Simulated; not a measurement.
Values are calculated unless marked as measured or tabulated.
Isoelectronic series with 8 electrons, all held in the configuration [He] 2s2 2p4, which need not be the ground one along the series. Level of theory: scalar-relativistic Kohn-Sham, SCAN, spin-polarised, spherical densities, finite nucleus; open shells are filled with parallel spins first (spin-orbit coupling, left out, can overturn this in heavy ions); meta-GGA in the generalised Kohn-Sham scheme; Fermi nuclear charge, rms radius of each element as measured or else 0.836 A^(1/3) + 0.57 fm (a radial shooting solver on a logarithmic mesh with Libxc functionals). Total energies (hartree) and orbital eigenvalues (eV):

| ion | E (hartree) | 2p down | 2p up | 2s down |
|---|---|---|---|---|
| Co19+ | -1140.76099 | -1551.185 | -1577.672 | -1667.423 |
| Br27+ | -1982.81235 | -2950.768 | -2986.602 | -3131.173 |
| Tc35+ | -3069.44096 | -4804.655 | -4849.898 | -5080.212 |
| Sb43+ | -4412.60152 | -7124.051 | -7178.793 | -7545.722 |
| Pr51+ | -6028.1060 | -9922.991 | -9987.350 | -10569.95 |
| Ho59+ | -7936.6263 | -13218.48 | -13292.61 | -14209.50 |
| Re67+ | -10165.4199 | -17030.69 | -17114.76 | -18540.73 |
| Bi75+ | -12750.5468 | -21383.23 | -21477.48 | -23667.57 |
| Pa83+ | -15740.6534 | -26303.49 | -26408.21 | -29734.32 |
| Es91+ | -19203.3002 | -31823.04 | -31938.59 | -36947.38 |
| Bh99+ | -23234.9656 | -37978.11 | -38105.00 | -45611.12 |
| Mc107+ | -27977.1228 | -44810.27 | -44949.19 | -56186.90 |

Cost: 12 timed runs behind this took 0.09 to 0.12 s of wall time each (median 0.1 s), on one thread (processor not recorded).
